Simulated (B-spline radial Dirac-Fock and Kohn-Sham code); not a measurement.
ΔSCF core binding energies without Breit or QED terms, calculated with an atomic code on a B-spline grid.

A sound run for Lr⁶⁺ in the configuration [Rn] 5f11: The ground state converged in 11 iterations, with total energy -37698.76373 Ha, virial ratio 1.76041 and highest orbital energy -102.82 eV. ΔSCF binding energies: K (1s) 154157.8 eV, L3 (2p3/2) 22541.1 eV, M5 (3d5/2) 4987.2 eV.

A second run, with one unsound setting: The ground state converged in 11 iterations, with total energy -37697.98369 Ha, virial ratio 1.76053 and highest orbital energy -102.72 eV. ΔSCF binding energies: K (1s) 154156.4 eV, L3 (2p3/2) 22541.2 eV, M5 (3d5/2) 4987.0 eV.

```
iter   energy (Ha)        error
   1   -37662.63495831  5.87e+00
   2   -37687.23484863  9.63e-01
   3   -37697.24880523  2.72e-01
   4   -37697.90868456  9.32e-02
   5   -37697.97539648  2.65e-02
   6   -37697.98264341  9.50e-03
   7   -37697.98366742  1.11e-03
   8   -37697.98368571  3.00e-04
   9   -37697.98368673  8.62e-06
  11   -37697.98368673  1.27e-07
```

Question: Which fault fits the second run best?
A. too few quadrature points
B. speed of light below Z
C. tolerance below the noise
D. too few iterations

Answer: A. The input had points = 2: points is too small to integrate the splines.
